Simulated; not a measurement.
Excited configurations of Pu+: one electron is placed in a higher orbital outside [Rn] 5f6. The ground configuration is [Rn] 5f6 7s1. All-electron calculation, scalar-relativistic Kohn-Sham, BLYP, spin-polarised, spherical densities, point nucleus; open shells are filled with parallel spins first (spin-orbit coupling, left out, can overturn this in heavy ions). Program: a radial shooting solver on a logarithmic mesh with Libxc functionals. Excitation = E - E(ground); binding = E(ion) - E, where the ion is the core of charge +2; n* = 2/sqrt(2 binding) in atomic units, and the quantum defect is n - n*.

outer orbital  excitation (eV)  binding (eV)     n*  quantum defect  eigenvalue (eV)  <r> (bohr)
6d                       2.186         9.875  2.348           3.652           -6.459       3.122
6f                       8.586         3.475  3.957           2.043           -2.434       8.675
7p                       4.074         7.988  2.610           4.390           -5.996       4.941
7d                       7.481         4.580  3.447           3.553           -3.455       7.817
7f                       9.643         2.418  4.744           2.256           -1.795       14.51

The Delta-SCF ionisation energy is 12.061 eV (NIST Atomic Spectra Database: 11.5 eV, semi-empirical). Self-interaction in the functional shifts the binding energies and quantum defects, so they are the method's values and not measured ones. Open shells are spherical and high-spin; term and fine-structure splittings are not resolved. Spin-orbit splitting is averaged out at the scalar-relativistic level.

Time and hardware: 7 timed runs behind this needed 0.48 to 0.99 s of wall time each (median 0.51 s), on one thread (processor not recorded).
